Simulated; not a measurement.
Basis-set series for C$_{2}$H$_{6}$FInO, SMILES `C[O][InH][CH2]F`. The species carries charge 0 and has multiplicity 1. In takes the def2 core potential. The geometry is a stationary point of PBE0-D4/def2-TZVP. It is one conformer, not always the lowest.

```json
{"functional": "PBE0-D4", "basis": "def2-SVP", "functions": "112", "energy (Eh)": "-444.51092", "HOMO (eV)": "-7.05", "LUMO (eV)": "-1.26"}
{"functional": "PBE0-D4", "basis": "def2-TZVPP", "functions": "258", "energy (Eh)": "-444.82672", "HOMO (eV)": "-7.19", "LUMO (eV)": "-1.37"}
{"functional": "ωB97M-V", "basis": "def2-SVP", "functions": "112", "energy (Eh)": "-444.62319", "HOMO (eV)": "-9.32", "LUMO (eV)": "0.29"}
{"functional": "ωB97M-V", "basis": "def2-TZVPP", "functions": "258", "energy (Eh)": "-444.94917", "HOMO (eV)": "-9.47", "LUMO (eV)": "0.03"}
```

**Question.** Give the rows for def2-QZVPP. (An estimate is asked.)

**Answer.** The program gave:
```
functional       basis  functions  energy (Eh)  HOMO (eV)  LUMO (eV)
   PBE0-D4  def2-QZVPP        490   -444.84292      -7.22      -1.39
   ωB97M-V  def2-QZVPP        490   -444.96492      -9.50      -0.05
```

Positive LUMOs are unbound and depend on the basis.

Wall-clock times of runs on this molecule (11 atoms): PBE0-D4/def2-SVP single point, 0.9 s; B97M-V/def2-TZVPP single point, 6 s; wB97M-V/def2-TZVPP single point, 8 s; PBE0-D4/def2-TZVP vibrational analysis, 2.3 min. They ran on 4 threads of Intel Xeon Platinum 8581C. The hosts were shared with other jobs. The program was a development build.
